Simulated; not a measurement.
Results of a calculation; reference values are marked as such.
Nb23+, configuration [Ar].

Level of theory: scalar-relativistic Kohn-Sham, PBEsol, spin-polarised, spherical densities, finite nucleus; Fermi nuclear charge, rms radius 4.324 fm (a radial shooting solver on a logarithmic mesh with Libxc functionals).

Energy parts (eV):
total: -95011.256
kinetic: 98106.367
electron-nucleus: -210426.833
Hartree: 19614.155
exchange-correlation: -2304.944

Orbitals (lengths in bohr, moments of r in powers of bohr):
orbital  occ.  eigenvalue (eV)      <r^4>
1s          2        -19774.72  8.007e-06
2s          2        -3598.277   0.001426
2p          6        -3322.776   0.001014
3s          2        -1245.315    0.04806
3p          6        -1156.166    0.04686

The highest occupied level is 3p at -1156.2 eV. The density falls to 0.001 e/bohr^3 at r = 1.10 bohr. Summed over all electrons, <r^2> = 1.609 bohr^2, which gives a Langevin (diamagnetic) susceptibility term of -1.27 x 10^-6 cm^3/mol.

Run time: the calculation behind this took 0.13 s of wall time on one thread (processor not recorded).
